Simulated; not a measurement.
Input (HF/def2-QZVPP):
A basis named .json is the Basis Set Exchange file of that set.

Input:
```yaml
crystal:
  periodic: [false, false, false]
  atoms:
    - {symbol: In, position_ang: [0.94616280, -0.21979114, -0.32751983]}
    - {symbol: Br, position_ang: [-0.75500363, 1.81368730, -1.15238136]}
    - {symbol: Br, position_ang: [-0.56962429, -1.50597971, 1.61090912]}
basis:
  gaussian:
    orbitals: def2-QZVPP.json
hamiltonian:
  xc: hf
total_charge: -1
```

End of the output:

```
integrals: 0.25 GiB planned
1859 factors; their error is unknown
mean field: 1.54 GiB planned
mean field evaluation 1: about -145152.9748 eV, gradient 1.1e1 eV
mean field evaluation 2: about -145153.3133 eV, gradient 6.3e0 eV
mean field evaluation 4: about -145153.3959 eV, gradient 5.7e-1 eV
mean field evaluation 8: about -145155.1136 eV, gradient 1.0e0 eV
mean field -145155.11399677 eV, -5334.3520497112 hartree, gradient 3.8e-5 eV, S^2 0.000000; 0 other end points of the search recorded, 0 dependent functions left out
reference -145155.11399677 eV, -5334.3520497112 hartree; 46, 46 occupied and 214, 214 virtual orbitals, 1859 factors
Total energy: -145155.11399677 eV, -5334.3520497112 hartree
```
